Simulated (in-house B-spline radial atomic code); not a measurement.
Ionisation energies with and without relativity, with size and susceptibility from the Dirac run. Dirac energy differences include first-order Breit, QED and recoil terms. NIST's values go from ground level to ground level; the uncertainty of those that are theory runs from under 0.1 % in few-electron ions to several per cent in heavy many-electron ones. Computed with an all-electron radial atomic-structure program (B-spline basis): non-relativistic Hartree-Fock and Dirac-Hartree-Fock, averages of the configuration (point nuclei without relativity, finite nuclei with it).

```tsv
ion	configuration	configuration after	ionisation non-relativistic (eV)	ionisation Dirac Breit and QED (eV)	tabulated value (eV)	tabulated kind	radius at density 0.001 (bohr)	diamagnetic susceptibility (10⁻⁶ cm³/mol)
Ti4+	[Ne] 3s2 3p6	[Ne] 3s2 3p5	98.25	98.30	99.299	measured	2.515	-8.2842
Zr4+	[Ar] 3d10 4s2 4p6	[Ar] 3d10 4s2 4p5	79.56	79.85	80.348	semi-empirical	2.894	-15.633
Hf4+	[Xe] 4f14	[Xe] 4f13	72.89	65.52	68.37	semi-empirical	2.874	-22.629
Rf4+	[Rn] 5f14	[Rn] 5f13	75.26	62.46	64	tabulated theory	3.047	-33.654
```

Cost: 16 timed runs behind this took 0.03 to 1.9 s of wall time each (median 0.4 s), on one thread (processor not recorded).
